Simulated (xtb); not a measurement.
C5H15Si2Te, charge +1, singlet, at a GFN2-xTB geometry (a state made from the parent by changing its charge); GFN1-xTB (xtb).

xtb was given this input:
```
$ xtb mol.xyz --gfn 1 --chrg 1 --hess --json

# file mol.xyz
23

C      1.95084803     2.23945495     0.80969155
Si     1.99250483     0.39831355     0.36694922
C      3.74316667    -0.30208848     0.42587202
Te     0.16387073    -1.07846258    -0.23598735
Si    -1.89728743     0.59387950    -0.11481422
C     -1.50849125     1.97806375    -1.35965234
C     -3.32893433    -0.52916364    -0.63939321
C     -1.98695200     1.16253066     1.69752908
H      0.93882288     2.62797331     0.88741374
H      2.47401107     2.82694245     0.05725821
H      2.45010685     2.42053276     1.75999029
H      4.41328243     0.25578786    -0.22573038
H      4.15229768    -0.24944174     1.43314636
H      3.76534205    -1.34339194     0.11368850
H     -1.33014580     1.57435102    -2.35255237
H     -0.63912404     2.56655930    -1.08128800
H     -2.35035908     2.65948820    -1.43500874
H     -3.44089075    -1.37546140     0.03382252
H     -4.26926024     0.01511968    -0.63743018
H     -3.18190932    -0.92202446    -1.64240026
H     -2.85232387     1.80084632     1.84739235
H     -2.09068546     0.31477122     2.36927122
H     -1.11130901     1.72451573     2.00959583
```

What the program printed (banner, timings and long lists left out):

```
   ID    Z sym.   atoms
    1    6 C      1, 3, 6-8
    2   14 Si     2, 5
    3   52 Te     4
    4    1 H      9-23

           -------------------------------------------------
          |                Calculation Setup                |
           -------------------------------------------------

           -------------------------------------------------
          |                 G F N 1 - x T B                 |
           -------------------------------------------------

          ...................................................
          :                      SETUP                      :
          :.................................................:
          :  # basis functions                  80          :
          :  # atomic orbitals                  77          :
          :  # shells                           49          :
          :  # electrons                        48          :
          :  # halogen bonds                     0          :
          :  max. iterations                   250          :
          :  Hamiltonian                  GFN1-xTB          :
          :  restarted?                      false          :
          :  GBSA solvation                  false          :
          :  PC potential                    false          :
          :  electronic temp.          300.0000000     K    :
          :  accuracy                    1.0000000          :
          :  -> integral cutoff          0.2500000E+02      :
          :  -> integral neglect         0.1000000E-07      :
          :  -> SCF convergence          0.1000000E-05 Eh   :
          :  -> wf. convergence          0.2000000E-04 e    :
          :  Broyden damping             0.4000000          :
          :  net charge                          1          :
          :  unpaired electrons                  0          :
          ...................................................

 iter      E             dE          RMSdq      gap      omega  full diag
   1    -26.0683924 -0.260684E+02  0.778E+00    3.89       0.0  T
   2    -26.0811607 -0.127683E-01  0.467E+00    3.41       1.0  T
   3    -26.0264786  0.546820E-01  0.131E+00    4.32       1.0  T
   4    -26.0866264 -0.601477E-01  0.173E-01    3.59       1.0  T
   5    -26.0869585 -0.332094E-03  0.600E-02    3.65       1.0  T
   6    -26.0869568  0.163019E-05  0.376E-02    3.62       1.0  T
   7    -26.0870090 -0.521262E-04  0.116E-02    3.63       1.8  T
   8    -26.0870097 -0.762402E-06  0.897E-03    3.63       2.3  T
   9    -26.0870125 -0.279200E-05  0.125E-03    3.63      16.7  T
  10    -26.0870126 -0.493642E-07  0.139E-04    3.63     149.5  T
  11    -26.0870126 -0.103629E-09  0.575E-05    3.63     362.4  T

   *** convergence criteria satisfied after 11 iterations ***

         :::::::::::::::::::::::::::::::::::::::::::::::::::::
         ::                     SUMMARY                     ::
         :::::::::::::::::::::::::::::::::::::::::::::::::::::
         :: total energy             -25.767957455057 Eh    ::
         :: gradient norm              0.046729249425 Eh/a0 ::
         :: HOMO-LUMO gap              3.630804119349 eV    ::
         ::.................................................::
         :: SCC energy               -26.087012556579 Eh    ::
         :: -> electrostatic           0.068113048312 Eh    ::
         :: repulsion energy           0.331491947560 Eh    ::
         :: dispersion energy         -0.012436846038 Eh    ::
         :: halogen bond corr.         0.000000000000 Eh    ::
         :: add. restraining           0.000000000000 Eh    ::
         :: total charge               1.000000000000 e     ::
         :::::::::::::::::::::::::::::::::::::::::::::::::::::

           -------------------------------------------------
          |                Numerical Hessian                |
           -------------------------------------------------
step length          :   0.00500
SCC accuracy         :   0.30000
[...]
          :  # frequencies                          57      :
          :  # imaginary freq.                       6      :
          :  linear?                             false      :
          :  only rotor calc.                    false      :
          :  symmetry                               c1      :
          :  rotational number                       1      :
          :  scaling factor                  1.0000000      :
          :  rotor cutoff                   50.0000000 cm⁻¹ :
          :  imag. cutoff                  -20.0000000 cm⁻¹ :
          :.................................................:

    mode    ω/cm⁻¹     T·S(HO)/kcal·mol⁻¹    T·S(FR)/kcal·mol⁻¹   T·S(vib)
   ------------------------------------------------------------------------
       1     46.77    -1.47571 ( 43.36%)    -1.07621 ( 56.64%)    -1.24943
       2     50.25    -1.43336 ( 50.50%)    -1.05495 ( 49.50%)    -1.24604
       3    102.61    -1.01494 ( 94.66%)    -0.84352 (  5.34%)    -1.00579
       4    116.21    -0.94290 ( 96.69%)    -0.80666 (  3.31%)    -0.93839
       5    117.19    -0.93802 ( 96.79%)    -0.80416 (  3.21%)    -0.93372
       6    137.44    -0.84649 ( 98.28%)    -0.75695 (  1.72%)    -0.84495
       7    138.76    -0.84104 ( 98.34%)    -0.75412 (  1.66%)    -0.83959
       8    151.76    -0.79011 ( 98.84%)    -0.72760 (  1.16%)    -0.78938
       9    159.64    -0.76149 ( 99.05%)    -0.71261 (  0.95%)    -0.76102
      10    169.11    -0.72909 ( 99.24%)    -0.69554 (  0.76%)    -0.72884
      11    252.08    -0.51161 ( 99.85%)    -0.57728 (  0.15%)    -0.51171
   ------------------------------------------------------------------------

   temp. (K)  partition function   enthalpy   heat capacity  entropy
                                   cal/mol     cal/K/mol   cal/K/mol   J/K/mol
 298.15  VIB  0.297E+05             6276.351     37.065     40.056
         ROT  0.157E+07              888.752      2.981     31.331
         INT  0.466E+11             7165.103     40.046     71.387
         TR   0.403E+28             1481.254      4.968     42.535
         TOT                        8646.3573    45.0137   113.9220   476.6497

       T/K    H(0)-H(T)+PV         H(T)/Eh          T*S/Eh         G(T)/Eh
   ------------------------------------------------------------------------
    298.15    0.137788E-01    0.191371E+00    0.541280E-01    0.137243E+00
   ------------------------------------------------------------------------

         :::::::::::::::::::::::::::::::::::::::::::::::::::::
         ::                  THERMODYNAMIC                  ::
         :::::::::::::::::::::::::::::::::::::::::::::::::::::
         :: total free energy         -25.630714123428 Eh   ::
         ::.................................................::
         :: total energy              -25.767957455145 Eh   ::
         :: zero point energy           0.177592509316 Eh   ::
         :: G(RRHO) w/o ZPVE           -0.040349177599 Eh   ::
         :: G(RRHO) contrib.            0.137243331717 Eh   ::
         :::::::::::::::::::::::::::::::::::::::::::::::::::::
imag cut-off (cm-1) :    5.00
 found            6  significant imaginary frequencies
 writing imag mode distorted coords to xtbhess.xyz
 for further optimization.

           -------------------------------------------------
          | TOTAL ENERGY              -25.767957455145 Eh   |
          | TOTAL ENTHALPY            -25.576586098402 Eh   |
          | TOTAL FREE ENERGY         -25.630714123428 Eh   |
          | GRADIENT NORM               0.046729740615 Eh/α |
          | HOMO-LUMO GAP               3.630776818395 eV   |
           -------------------------------------------------
########################################################################
[WARNING] Runtime exception occurred
-1- hessian_numhess: Hessian on incompletely optimized geometry!
########################################################################

normal termination of xtb
```
